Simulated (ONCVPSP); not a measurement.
## How hard is this H ONCV potential?

H (Z = 1), optimised norm-conserving Vanderbilt (ONCV), made with ONCVPSP 4.0.1 (PBE, scalar-relativistic). Core none, reference 1s1. Waves: 1s: rc 1.30 bohr, ncon 5, nbas 8, qcut 6.2 1/bohr, 2 projectors, debl 2.9 Ha; p scattering state at 0.39 Ha: rc 1.25 bohr, ncon 4, nbas 9, qcut 6.3 1/bohr, 2 projectors, debl 3.9 Ha. Local part: polynomial inside 0.90 bohr (lpopt 5, dvloc0 4 Ha). Core correction: none.

Q: For each optimised wave give the share of its norm inside rc, the residual kinetic energy above qcut (Ha) and the cutoffs (Ha) for errors of 10, 1, 0.1 and 0.01 mHa per electron.

A:

```json
{"wave": "1s", "norm inside rc": "0.442", "residual KE": "1.9e-04", "10 mHa": "7.7", "1 mHa": "14.4", "0.1 mHa": "23.8", "0.01 mHa": "82.7"}
{"wave": "s projector 2", "norm inside rc": "0.113", "residual KE": "9.3e-04", "10 mHa": "11.1", "1 mHa": "18.9", "0.1 mHa": "40.3", "0.01 mHa": "100.1"}
{"wave": "p projector 1", "norm inside rc": "0.065", "residual KE": "2.5e-06", "10 mHa": "1.9", "1 mHa": "4.7", "0.1 mHa": "10.2", "0.01 mHa": "16.1"}
{"wave": "p projector 2", "norm inside rc": "0.127", "residual KE": "2.8e-04", "10 mHa": "8.7", "1 mHa": "13.0", "0.1 mHa": "22.6", "0.01 mHa": "48.3"}
```

The occupied waves need 14 Ha and 24 Ha for 1 and 0.1 mHa.

Time and hardware: the ONCVPSP run behind this took 2.6 s of wall time on one thread (processor not recorded).
